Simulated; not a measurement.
Values are calculated unless marked as measured or tabulated.
Valence configurations of Ra+ (all share [Rn]). Level of theory: Dirac Kohn-Sham, PBE, spin-unpolarised, spherical densities, finite nucleus; open shells fill j = l - 1/2 first; Fermi nuclear charge, rms radius 5.7211 fm (a radial shooting solver on a logarithmic mesh with Libxc functionals). Energies are relative to 7s1; eigenvalues in eV.

valence      E (eV)  e(5f5/2)  e(6d3/2)  e(7p1/2)  e(7s1/2)
7s1           0.000         -         -         -    -7.692
6d0.5 7s0.5   0.709         -    -5.962         -    -7.412
6d1           1.450         -    -5.638         -         -
7p1           2.565         -         -    -5.659         -
5f0.5 7s0.5   2.691    -2.193         -         -    -7.614
5f1           5.407    -2.306         -         -         -

NIST lists [Rn] 7s1 as the ground configuration; this level of theory agrees among the configurations tried. The energies are those of spherical spin-averaged densities, not of single terms.

Time and hardware: 6 timed runs behind this needed 0.21 to 0.27 s of wall time each (median 0.21 s), on one thread (processor not recorded).
